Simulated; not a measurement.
The numbers below are computed, except where a source is named.
Problem. Code: a radial shooting solver on a logarithmic mesh with Libxc functionals. Model: Dirac Kohn-Sham, PBE, spin-unpolarised, spherical densities, point nucleus; open shells fill j = l - 1/2 first. Each species is in its NIST ground configuration. Rank W3+, Ta3+, Hg3+, Hf3+, Pb3+, At3+, Re3+, Au3+, Rn3+, Ir3+, Os3+, Pt3+, Bi3+, Po3+, Tl3+ by radius at which the density is 0.001 e/bohr^3 (bohr), largest first.

Solution. Rn3+ 3.73, At3+ 3.66, Po3+ 3.61, Bi3+ 3.46, W3+ 3.41, Re3+ 3.41, Os3+ 3.39, Pb3+ 3.39, Ta3+ 3.38, Ir3+ 3.37, Pt3+ 3.33, Au3+ 3.29, Hf3+ 3.27, Hg3+ 3.25, Tl3+ 3.21.

Run times: 30 timed runs behind this took 0.15 to 0.18 s of wall time each (median 0.17 s), on one thread (processor not recorded).
